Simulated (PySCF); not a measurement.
H2AlClO2 (SMILES [OH][Al]([OH])[Cl]), singlet, geometry from GFN2-xTB (such geometries of metal compounds can be far from the true shape).

The PySCF input:
```python
from pyscf import gto, scf, dft, solvent

mol = gto.M(
    atom='''
Al    0.325658    0.225246    0.010608
Cl   -1.323602   -0.954862   -0.018578
O     0.251450    1.605927   -0.884170
H     0.649607    2.404889   -1.197465
O     1.680078   -0.153325    0.874406
H     2.165852   -0.721255    1.453511
''',
    basis='cc-pvdz',
    charge=0,
    spin=0,
    verbose=4,
)

mf = dft.RKS(mol)
mf.xc = 'm062x'
mf = mf.PCM()
mf.with_solvent.method = 'SS(V)PE'
mf.with_solvent.eps = 7.4257
mf.kernel()
```

### Question
Estimate the number of basis functions that M062X/cc-pVDZ, SS(V)PE(tetrahydrofuran) run with PySCF returns for this input.

### Answer
74

### Question
Predict the nuclear repulsion energy from M062X/cc-pVDZ, SS(V)PE(tetrahydrofuran).

### Answer
202.9394 Eh
